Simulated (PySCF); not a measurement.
Mapped SMILES: `[CH2:1]=[CH:2][C:3](=[O:4])[O:5][CH2:6][CH3:7]`. Each H is labelled by its parent atom. Ha(C1) is cis to C3; Hb(C1) is trans to C3.

[PySCF 2.14: geometry: GFN2-xTB; PBE0/pcSseg-1 with gauge-including orbitals; non-relativistic; one conformer; rapidly exchanging positions averaged; in vacuum]

Question: Predict the 2D correlation tables (HSQC, COSY, HMBC).

Answer: 

HSQC (one-bond C–H):
```csv
δH,δC
6.98 (Ha(C1)),140.2 (C1)
6.32 (H(C2)),136.7 (C2)
6.20 (Hb(C1)),140.2 (C1)
4.24 (H(C6)),63.9 (C6)
1.38 (H(C7)),16.1 (C7)
```

COSY cross peaks (H two or three bonds apart, from the bond graph; peaks can be absent where the dihedral angle is near 90°):
```csv
δH,δH
6.98 (Ha(C1)),6.32 (H(C2))
6.98 (Ha(C1)),6.20 (Hb(C1))
6.32 (H(C2)),6.20 (Hb(C1))
4.24 (H(C6)),1.38 (H(C7))
```

HMBC (two and three bonds, from the bond graph):
```csv
δH,δC
6.98 (Ha(C1)),"172.3 (C3), 136.7 (C2)"
6.32 (H(C2)),"172.3 (C3), 140.2 (C1)"
6.20 (Hb(C1)),"172.3 (C3), 136.7 (C2)"
4.24 (H(C6)),"172.3 (C3), 16.1 (C7)"
1.38 (H(C7)),63.9 (C6)
```

Shifts are taken against calculated references (same method and geometry level): TMS for ¹H (σ = 31.72 ppm) and ¹³C (σ = 186.93 ppm).

Shifts are as computed. Against solution values, carbons near 30 ppm lie about +3 ppm off and those near 130 ppm about +5 ppm. Of 1211 compounds with measured shifts, 218 miss one by over three times the rms of a fit or turn the order of signals round; such compounds aren't used in these exercises.

Cost: the PBE0/pcSseg-1 NMR shielding run behind this (15 atoms in its input) needed 14 s of wall time on one thread (processor not recorded).
